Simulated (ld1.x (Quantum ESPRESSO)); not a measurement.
## Cutoff test, praseodymium (Pr), TM

```
Element                 : Pr
Generator               : ld1.x (Quantum ESPRESSO) 7.5
Type                    : norm-conserving Troullier–Martins (Kleinman–Bylander form)
Functional              : LDA (PZ)
Relativity              : scalar-relativistic
Frozen core             : [Kr] 4d10
Valence charge          : 13
Reference configuration : 4f2 5s2 5p6 5d1 6s2 6p0
Partial waves           : 5p (bound): rc 1.75 bohr; 5d (bound): rc 3.30 bohr; 4f (bound): rc 1.25 bohr; 5s (bound): rc 1.80 bohr
Local potential         : the s channel
Core correction         : Bessel-smoothed model core inside 1.15 bohr
```

Occupied shells without a wave of their own: 6s. They enter only through the test configuration that unscreens the potential, and ld1.x also counts them in the model core charge.

The pseudo-atom Hamiltonian at the reference potential is diagonalised in spherical Bessel functions j_l(qr) that vanish at 20 bohr, with q² up to the cutoff. All-electron valence levels (Ry): 5p -1.7675, 6p -0.1035, 5d -0.2302, 4f -0.4732, 5s -3.1087, 6s -0.2904.

**Question.** How do the lowest levels (Ry) of each channel move with the cutoff, and are there ghosts?

**Answer.**

```
cutoff (Ry)     p #1     p #2    p #3     d #1     f #1    f #2     s #1     s #2    s #3  Σ f·Δε (mRy)
          8  -1.6861  -0.0974  0.0488  -0.2082   0.0941  0.1968  -2.8259  -0.2661  0.0066        2281.2
         21  -1.7452  -0.1021  0.0473  -0.2302   0.0940  0.1963  -3.0891  -0.2993  0.0008        1311.8
         45  -1.7658  -0.1041  0.0467  -0.2302   0.0940  0.1963  -3.1068  -0.3010  0.0006        1149.0
         90  -1.7675  -0.1043  0.0467  -0.2302   0.0939  0.1943  -3.1087  -0.3014  0.0005        1134.4
        160  -1.7675  -0.1043  0.0467  -0.2302  -0.4395  0.0943  -3.1087  -0.3014  0.0005          67.3
        300  -1.7675  -0.1043  0.0467  -0.2302  -0.4729  0.0943  -3.1087  -0.3014  0.0005           0.4
        400  -1.7675  -0.1043  0.0467  -0.2302  -0.4731  0.0943  -3.1087  -0.3014  0.0005           0.0
```

Result: no extra level below or beside the all-electron valence levels (p, d, f, s tested); 10 mRy is reached at 200 Ry and 1 mRy at 230 Ry.

ld1.x takes every shell without a wave as core, so the model core holds the 6s electrons as well and exchange and correlation see them twice. This cancels in the reference configuration, but the file is broken for other ones, and its errors say nothing about a proper core correction. 2 of 9 tests not solved or not reliable.

Run time: the calculation behind this took 2.4 s on one thread (processor not recorded).
